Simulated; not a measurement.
C6H12O can be A, `CCCC(=O)CC`, or B, `OC1CCCCC1`.

Calculated with an electronic-structure code (gas phase, PBE0-D4/def2-TZVP geometries, no zero-point term in ΔE). CCSD(T)/CBS adds triple-zeta CCSD(T) − MP2 to the extrapolated MP2 energy (def2 sets, frozen cores). Functionals use def2-TZVPP. B3LYP here is the variant with VWN-RPA as its local correlation; programs differ in this. One conformer a species, not always the lowest.

Q: Which is lower in electronic energy at CCSD(T)/CBS, and by how much? (Estimate.)

A: the program gave: B, by 6.1 kcal/mol.

Q: Give E(B) − E(A) in kcal/mol with CCSD/def2-TZVPP, ωB97M-V, B3LYP, MP2/def2-TZVPP, CCSD(T)/def2-TZVPP, B3LYP-D4, B2PLYP. (Estimate.)

A: Computed: CCSD/def2-TZVPP -5.6, ωB97M-V -5.0, B3LYP 0.6, MP2/def2-TZVPP -7.1, CCSD(T)/def2-TZVPP -5.3, B3LYP-D4 -1.3, B2PLYP -1.8. The order is the other way round with B3LYP.

Largest T1 diagnostic: 0.012.

The D4 term adds −1.8 kcal/mol with B3LYP and −0.9 kcal/mol with PBE0; it sums over pairs of atoms, weighted by their polarisabilities, and B3LYP, whose exchange is more repulsive, gets the larger term. In def2-TZVPP, CCSD(T) changes the Hartree–Fock value by −5.6 kcal/mol (the triples alone add +0.3 kcal/mol) and MP2 changes it by −7.4 kcal/mol.

Wall times of runs on species here (19 atoms): B97M-V/def2-TZVPP single point, 4.8 s; CCSD(T)/def2-TZVPP single point (2 runs), 23 to 34 s each. They ran on one NVIDIA H100 GPU, with 2 threads of AMD EPYC 7R13. The hosts and some GPUs were shared with other jobs. The program was a development build.
